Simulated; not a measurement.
Someone proposes this structure and relaxes it. [WH5]+, start shape: pentagonal planar.

```xyz
6

W      0.0000     0.0000     0.0000
H      2.0114     0.0000     0.0000
H      0.6216     1.9130     0.0000
H     -1.6273     1.1823     0.0000
H     -1.6273    -1.1823     0.0000
H      0.6216    -1.9130     0.0000
```
Charge +1, spin multiplicity 1.

Level of theory: Hartree-Fock/def2-TZVP with def2 ECPs, restricted.

After 5 energy evaluations the energy has fallen by 51.4 kcal/mol and the intended bonds are there, in a shape that is pentagonal planar. The end point (D5h): saddle of order 3, 2195i, 2195i, 2125i cm⁻¹. The lowest imaginary mode moves mainly H4, H5, H6, H3. The symmetry of the start probably held the run here.
Followed downhill from there, the structure relaxes by a further 120.5 kcal/mol and now the bonds are those of the previous point, in a shape that is five-coordinate with largest angles of 120° and 120° (now against before: H–W 1.64/1.66/1.69 against 1.74 Å; sorted bond angles differing by up to 39°). The end point (C2v): minimum.

Final geometry:
```xyz
6

W     -0.2858     0.0000     0.0000
H      1.3517     0.0000     0.0000
H      0.5962     1.1499    -0.8182
H     -1.1291     0.8492     1.1935
H     -1.1291    -0.8492    -1.1935
H      0.5962    -1.1499     0.8182
```

Spin–orbit coupling is left out, which matters for heavy atoms. Bonds are judged by distance (1.2 times the sum of covalent radii, 1.32 for bridging hydrogen, 1.5 where pieces are held stiffly; atoms across a flat four-ring of two O, N, S or halogen bridges, and doubly bridged s-block atoms, are not joined).
